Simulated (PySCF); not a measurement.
# Atomic charges by several schemes

Compound: C₆H₃F₃O.
Structure used (GFN2-xTB), in Å, numbered top down from 1:
```
atom  x, y, z in Å
O1    -0.7674    2.0850    0.4341
C2    -0.8914    0.9120    0.2835
C3    -2.0753   -0.0753    0.3389
C4    -1.0323   -1.1112    0.0092
C5     0.0025   -0.2410   -0.0376
C6     1.4064   -0.4057   -0.3001
F7     1.8125   -1.6683   -0.5583
C8     2.3333    0.5600   -0.3123
F9     2.0860    1.8328   -0.0789
F10    3.6175    0.3649   -0.5599
H11   -2.5491   -0.1677    1.3152
H12   -2.8430    0.0877   -0.4163
H13   -1.1041   -2.1728   -0.1353
```

Density: PBE0/pcSseg-1 (PySCF); schemes: Mulliken, IAO, Hirshfeld and ESP-fitted. One conformer (not necessarily the lowest) at the GFN2-xTB geometry, without solvent, vibrations or thermal averaging.

Question: Tabulate the Mulliken, IAO, Hirshfeld and ESP-fitted charges.

Answer: In e:

```json
{"atom": "O1", "environment": "ketone oxygen", "Mulliken": "-0.314", "IAO": "-0.370", "Hirshfeld": "-0.228", "ESP-fitted": "-0.464"}
{"atom": "C2", "environment": "ketone carbonyl carbon", "Mulliken": "+0.262", "IAO": "+0.396", "Hirshfeld": "+0.157", "ESP-fitted": "+0.649"}
{"atom": "C3", "environment": "sp3 carbon next to a carbonyl", "Mulliken": "-0.141", "IAO": "-0.325", "Hirshfeld": "-0.079", "ESP-fitted": "-0.494"}
{"atom": "C4", "environment": "alkene CH carbon", "Mulliken": "-0.095", "IAO": "-0.098", "Hirshfeld": "-0.004", "ESP-fitted": "+0.080"}
{"atom": "C5", "environment": "fully substituted alkene carbon", "Mulliken": "-0.206", "IAO": "-0.101", "Hirshfeld": "-0.038", "ESP-fitted": "-0.263"}
{"atom": "C6", "environment": "vinylic C–F carbon", "Mulliken": "+0.232", "IAO": "+0.177", "Hirshfeld": "+0.033", "ESP-fitted": "+0.028"}
{"atom": "F7", "environment": "vinyl fluorine", "Mulliken": "-0.268", "IAO": "-0.262", "Hirshfeld": "-0.080", "ESP-fitted": "-0.138"}
{"atom": "C8", "environment": "=CF2 carbon", "Mulliken": "+0.571", "IAO": "+0.533", "Hirshfeld": "+0.165", "ESP-fitted": "+0.385"}
{"atom": "F9", "environment": "vinyl fluorine", "Mulliken": "-0.208", "IAO": "-0.216", "Hirshfeld": "-0.042", "ESP-fitted": "-0.117"}
{"atom": "F10", "environment": "vinyl fluorine", "Mulliken": "-0.228", "IAO": "-0.223", "Hirshfeld": "-0.058", "ESP-fitted": "-0.134"}
{"atom": "H11", "environment": "methylene hydrogen", "Mulliken": "+0.158", "IAO": "+0.158", "Hirshfeld": "+0.052", "ESP-fitted": "+0.165"}
{"atom": "H12", "environment": "methylene hydrogen", "Mulliken": "+0.157", "IAO": "+0.158", "Hirshfeld": "+0.052", "ESP-fitted": "+0.164"}
{"atom": "H13", "environment": "vinylic hydrogen", "Mulliken": "+0.082", "IAO": "+0.174", "Hirshfeld": "+0.070", "ESP-fitted": "+0.139"}
```

Mean size of the charges over all atoms: ESP-fitted 0.248 e, IAO 0.245 e, Mulliken 0.225 e, Hirshfeld 0.081 e. Each set sums to the total charge, 0, to within 0.001 e. The Mulliken scheme counts on each atom the diagonal of the density matrix times the overlap matrix over that atom's basis functions. The IAO scheme projects the occupied orbitals on a minimal set of polarised atomic orbitals and counts the electrons in each atom's part of it.

Lowest charge. The schemes don't all agree: Mulliken O1 (-0.314); IAO O1 (-0.370); Hirshfeld O1 (-0.228); ESP-fitted C3 (-0.494).

Highest charge. The schemes don't all agree: Mulliken C8 (+0.571); IAO C8 (+0.533); Hirshfeld C8 (+0.165); ESP-fitted C2 (+0.649).

Question: How many electrons does the Mulliken scheme count on F9?

Answer: Z − q = 9 − (-0.208) = 9.208.

Question: Sum the charges by element, for elements with more than one atom.

Answer: 
```tsv
element	atoms	Mulliken	IAO	Hirshfeld	ESP-fitted
C	6	+0.622	+0.582	+0.234	+0.384
F	3	-0.705	-0.701	-0.180	-0.388
H	3	+0.397	+0.489	+0.174	+0.468
```

Run time: the PBE0/pcSseg-1 NMR shielding run behind this (13 atoms in its input) needed 25 s on one thread of Arm Neoverse V1, with a peak memory of 0.87 GiB. The host was shared, so the time is rough.
